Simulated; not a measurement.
Caution: the highest occupied level lies above zero: the isolated polyanion is unbound against loss of an electron, or held by its Coulomb barrier alone, so the level follows the basis.  The multiplicity was assumed; other spin states weren't computed. def2 core potentials replace the inner electrons of W.

Cartesian coordinates (Å):
```xyz
29

Ti     1.5426     0.1947     0.2580
W     -0.6292     2.5505     0.1253
W     -0.7319     0.1966     2.5186
W     -3.0368     0.1796     0.0465
W     -0.6300    -2.1979     0.1657
W     -0.5273     0.1539    -2.2253
O      1.2088     2.0983     0.2066
O      1.1256     0.1911     2.1457
O      1.1894    -1.7598     0.2297
O      1.2726     0.1475    -1.7095
O     -0.7511     2.0892     2.0228
O     -2.5373     2.0588     0.0608
O     -0.6055     2.0571    -1.7636
O     -2.6181     0.2052     1.9453
O     -0.7693    -1.7000     2.0563
O     -2.5526    -1.6874     0.0936
O     -2.4715     0.1731    -1.7981
O     -0.6317    -1.7368    -1.7351
O      3.3916     0.0037     0.1492
C      4.0596    -0.8734    -0.6859
H      3.7717    -1.9374    -0.4869
H      5.1749    -0.7939    -0.5598
H      3.8264    -0.6797    -1.7641
O     -0.6607     4.2975     0.1094
O     -0.8389     0.2126     4.2626
O     -4.7819     0.1861    -0.0219
O     -0.6777    -3.9451     0.1792
O     -0.4996     0.1388    -3.9730
O     -0.6122     0.1768     0.1478
```
Charge -3, spin multiplicity 1.

Problem. Predict the HOMO and total energy from PBE0-D3(BJ)/def2-SVP // PBE-D3(BJ)/def2-SVP.

Solution. 
```json
{
 "HOMO": "1.43 eV",
 "total_energy": "-72179.04 eV"
}
```
